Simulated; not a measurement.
Consider the formal exchange of groups at the Si–N bond: `C=CN[SiH3]` + `C[CH2][Zn][Cl]` → `[SiH3][Zn][Cl]` + `C=CNCC`.

Isolated molecules relaxed with PBE0-D4/def2-TZVP; ΔE leaves out vibrations. CBS: MP2 limit from def2 TZ/QZ plus the TZ coupled-cluster correction, frozen cores. This one scheme is used for every species. Functionals use def2-TZVPP. B3LYP here is the variant with VWN-RPA as its local correlation; programs differ in this. Scalar relativity is left out up to krypton. Each species was taken in one conformer, which may not be the lowest.

```tsv
species	B3LYP-D4 energy (Eh)
`C=CN[SiH3]`	-424.76580
`C[CH2][Zn][Cl]`	-2318.99749
`[SiH3][Zn][Cl]`	-2531.06969
`C=CNCC`	-212.67607
```

Task: Work out ΔE.

Result: ΔE = (-2531.06969) + (-212.67607) − (-424.76580) − (-2318.99749) = 0.01753 Eh = +11.0 kcal/mol. CCSD(T)/CBS gives +12.4 kcal/mol.

Largest T1 diagnostic among the species: 0.014.

In def2-TZVPP, CCSD(T) changes the Hartree–Fock value by +1.2 kcal/mol (the triples alone add +0.0 kcal/mol) and MP2 by +3.9 kcal/mol.

Wall-clock times of runs on species here: PBE0-D4/def2-TZVP vibrational analysis (3 runs), 77 s to 1.7 min each. They ran on 2 to 4 threads of AMD EPYC 7R13 or Arm Neoverse V2, plus one NVIDIA H100 GPU for one of the runs. Shared hosts and GPUs; development build.
